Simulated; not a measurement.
Basis-set extrapolation for CH$_{3}$FOSi (`FC1O[SiH2]1`) (PBE0-D4/def2-TZVP geometry, frozen core). Multiplicity 1, RHF reference.

|  | def2-TZVPP | def2-QZVPP |
| --- | --- | --- |
| HF | -502.917128 | -502.936315 |
| MP2 correlation | -0.765323 | -0.828306 |
| CCSD(T) correlation | -0.815659 | not run |

Energies in hartree. Use E(X) = E(∞) + A·exp(−7.88·√X) for Hartree–Fock and E(X) = E(∞) + B·X^(−2.97) for correlation, with X = 3 and 4, and add CCSD(T) minus MP2 of the smaller set to the MP2 limit.

What is the CCSD(T) energy at the basis-set limit?

HF limit: -502.936315 + (-0.019187) × 0.13774 = -502.93896. MP2 limit: -0.828306 + (-0.062983) × 0.74074 = -0.87496. Higher-order term: -0.815659 − (-0.765323) = -0.05034. Total: -503.86426 hartree, 345.2 kJ/mol below CCSD(T)/def2-TZVPP.

Wall times of runs on this molecule (7 atoms): PBE0-D4/def2-TZVPP single point, 2.2 s; PBE0-D4/def2-TZVP vibrational analysis, 78 s. They ran on 2 threads of Arm Neoverse V1. The hosts were shared, and the program was a development build.
